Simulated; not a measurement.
Reactions of C2H10Al2Si, SMILES `C[CH]([SiH3])[AlH][AlH2]`.

Calculated with an electronic-structure code (gas phase, PBE0-D4/def2-TZVP geometries, no zero-point term in ΔE). CCSD(T)/CBS is the MP2 limit (def2-TZVPP, def2-QZVPP) plus CCSD(T) − MP2 in def2-TZVPP, frozen cores. This one scheme is used for every species. DFT in def2-TZVPP. B3LYP here is the variant with VWN-RPA as its local correlation; programs differ in this. Elements past krypton have def2 core potentials. For Br, Sn outer-core shells are correlated without core-valence functions, which leaves a few kJ/mol of doubt a bond. Scalar relativity is left out up to krypton. Each species was taken in one conformer, which may not be the lowest.

```json
{"reaction": "`C[CH]([SiH3])[AlH][AlH2]` + `C[Si](O)(O)Br` → `C[Si](O)(Br)O[SiH3]` + `C[CH2][AlH][AlH2]`", "CCSD(T)/CBS(def2) (kJ/mol)": "?"}
{"reaction": "`C[CH]([SiH3])[AlH][AlH2]` + `CC` → `C[CH2][AlH][AlH2]` + `CC[SiH3]`", "CCSD(T)/CBS(def2) (kJ/mol)": "18"}
{"reaction": "`C[CH]([SiH3])[AlH][AlH2]` + `BC` → `C[BH][AlH][AlH2]` + `CC[SiH3]`", "CCSD(T)/CBS(def2) (kJ/mol)": "?"}
{"reaction": "`C[CH]([SiH3])[AlH][AlH2]` + `[NH2][SnH2][OH]` → `[OH][SnH2][AlH2]` + `C[CH]([SiH3])[AlH][NH2]`", "CCSD(T)/CBS(def2) (kJ/mol)": "-139"}
{"reaction": "`C[CH]([SiH3])[AlH][AlH2]` → `C[CH]([AlH2])[AlH][SiH3]`", "CCSD(T)/CBS(def2) (kJ/mol)": "-11"}
{"reaction": "`C[CH]([SiH3])[AlH][AlH2]` + `N[SiH2]F` → `[NH2][AlH][AlH2]` + `CC([SiH3])[SiH2]F`", "CCSD(T)/CBS(def2) (kJ/mol)": "-33"}
{"reaction": "`C[CH]([SiH3])[AlH][AlH2]` + `CB(N)F` → `C[B](F)[AlH2]` + `C[CH]([SiH3])[AlH][NH2]`", "CCSD(T)/CBS(def2) (kJ/mol)": "72"}
```

(1) Fill in the missing values. (An estimate is asked.)

Largest T1 diagnostic: 0.014, for `[OH][SnH2][AlH2]`.

Answers

(1) Computed: `C[CH]([SiH3])[AlH][AlH2]` + `C[Si](O)(O)Br` → `C[Si](O)(Br)O[SiH3]` + `C[CH2][AlH][AlH2]`: -97.5 kJ/mol; `C[CH]([SiH3])[AlH][AlH2]` + `BC` → `C[BH][AlH][AlH2]` + `CC[SiH3]`: +29.6 kJ/mol.

Wall-clock times of runs on species here (7 to 15 atoms): PBE0-D4/def2-TZVPP single point (17 runs), 0.65 to 14 s each on 2 to 4 threads, plus one NVIDIA H100 GPU for one of the runs; CCSD(T)/def2-QZVPP single point (2 runs), 6.5 s to 4.8 min each on 2 threads, plus one NVIDIA H100 GPU for one of the runs. They ran on various AMD EPYC, Arm Neoverse and Intel Xeon processors (where recorded). Some hosts and some GPUs were shared with other jobs. The program was a development build.
